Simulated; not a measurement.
Values are calculated unless marked as measured or tabulated.
Task: The rutherfordium ion Rf2+, configuration [Rn] 5f14 7s2. Code: a radial shooting solver on a logarithmic mesh with Libxc functionals. Model: scalar-relativistic Kohn-Sham, r2SCAN, spin-unpolarised, spherical densities, finite nucleus; meta-GGA in the generalised Kohn-Sham scheme; Fermi nuclear charge, rms radius 5.95 fm (estimated from 0.836 A^(1/3) + 0.57 fm). Some entries of the table are withheld. Estimate them.

orbital  occ.  eigenvalue (hartree)  <r^2> (bohr^2)  <1/r> (bohr^-1)
1s          2             -5800.058       0.0001811            156.3
2s          2             -1141.846        0.002659              (1)
2p          6             -899.7419        0.002577            28.36
3s          2             -300.3899         0.01712            13.41
3p          6             -234.8004         0.01948            11.06
3d         10             -188.3713         0.01647              (2)
4s          2             -82.71038         0.07708            5.873
4p          6             -61.35827         0.09362            4.971
4d         10             -43.57463          0.1011            4.470
4f         14             -26.09020         0.09410            4.122
5s          2             -20.15380          0.3106            2.726
5p          6             -13.27244          0.4051            2.293
5d         10              -7.04944          0.5384            1.939
6s          2              -3.59124           1.456            1.172
6p          6              -1.94556             (3)           0.9001
5f         14              -1.35436           1.045            1.414
7s          2              -0.74836           9.021           0.4411

Result: 
(1) 2s <1/r> (bohr^-1): 36.95
(2) 3d <1/r> (bohr^-1): 10.07
(3) 6p <r^2> (bohr^2): 2.329

Run time: the calculation behind this took 0.18 s (wall time) on one thread (processor not recorded).
